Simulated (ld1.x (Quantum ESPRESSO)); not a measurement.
**Varying the TM potential for U (Z = 92)**

Base potential:

uranium (U), norm-conserving Troullier–Martins (Kleinman–Bylander form), made with ld1.x (Quantum ESPRESSO) 7.5 (LDA (PZ), fully relativistic). Core [Rn], reference 5f4 6d0 7s2 7p0. Waves: 7s (bound): rc 2.90 bohr; 7p (bound, empty): rc 3.25 bohr; 6d (bound, empty): rc 3.90 bohr; 5f (bound): rc 1.05 bohr. Local part: all-electron potential smoothed inside 1.90 bohr (lloc = -1). Core correction: Bessel-smoothed model core inside 0.95 bohr.

Open shells are filled in proportion to 2j + 1 (rel_dist='average').

All-electron outer shells of the reference configuration (LDA (PZ), scalar-relativistic, ld1.x):

```csv
shell,level (eV),outermost node (bohr),outermost maximum (bohr)
6s,-45.57,0.78,1.35
6p,-21.45,0.89,1.63
7s,-4.00,1.77,3.55
6d,-1.76,1.08,2.56
7p,-1.10,2.27,5.22
5f,-0.95,0.44,1.08
```

Cutoffs, loose and tight: the cutoffs (Ry, on a coarse ladder) from which the occupation-weighted sum of valence levels, in a spherical-Bessel basis at the reference potential, stays within 10 and 1 mRy of its value at 400 Ry. They do not see the model core or the augmentation charge, which bear on the density cutoff. Test errors are all-electron minus pseudo excitation energies from the reference, over the configurations 5f3 6d1 7s2 7p0; 5f3 6d1 7s1 7p0; 5f3 6d1 7s0 7p0; 5f3 6d1 7s0 7p2; 5f3 6d1.5 7s1.5 7p0; 5f3 6d0 7s2 7p0; 5f4 6d1 7s0 7p0. A dash means not determined; rows that change the core or the reference have their own tests. The largest error is taken over the tests solved by every variant that gives reliable tests at all: 5f3 6d1 7s0 7p0; 5f3 6d1 7s0 7p2; 5f4 6d1 7s0 7p0.

A true bound ghost makes a file unfit for plane-wave use even where its test errors are small: the radial tests pick states by their node count and pass the ghost by. Where a test does run into it, the solver fails or the error is huge.

```csv
change,outcome,"cutoff, loose","cutoff, tight",bound ghosts,largest test error (meV)
base,generated,160 Ry,180 Ry,"s, p1/2, p3/2",-340
wave 5f (bound): rc 1.05 bohr becomes 5f (bound): rc 0.72 bohr,failed: run_pseudo: Errors in PS-KS equation,–,–,–,–
wave 5f (bound): rc 1.05 bohr becomes 5f (bound): rc 0.88 bohr,failed: run_pseudo: Errors in PS-KS equation,–,–,–,–
wave 5f (bound): rc 1.05 bohr becomes 5f (bound): rc 1.04 bohr,generated,160 Ry,200 Ry,"s, p1/2, p3/2",-339
wave 5f (bound): rc 1.05 bohr becomes 5f (bound): rc 1.22 bohr,generated,120 Ry,160 Ry,"s, p1/2, p3/2",-343
```

Question: What comes out with this change to the base: wave 5f (bound): rc 1.05 bohr becomes 5f (bound): rc 1.40 bohr?

Answer: outcome: generated; cutoff, loose: 110 Ry; cutoff, tight: 140 Ry; bound ghosts: s, p1/2, p3/2; largest test error (meV): -343.

Question: What comes out with this change to the base: wave 5f (bound): rc 1.05 bohr becomes 5f (bound): rc 1.56 bohr?

Answer: outcome: generated; cutoff, loose: 100 Ry; cutoff, tight: 110 Ry; bound ghosts: s, p1/2, p3/2; largest test error (meV): -340.

Reading the sweep of the f radius (base included, trends over the rows without a ghost): Bound ghosts are found at 1.04, 1.05, 1.22, 1.4, 1.56 bohr. Every judged row has one, so this setting neither creates nor removes them. The generation fails at 0.72, 0.88 bohr.

Run times: 7 timed runs behind this (2 unconverged or failed) lasted 1.2 to 5.1 s of wall time each (median 4.4 s), on one thread (processor not recorded).
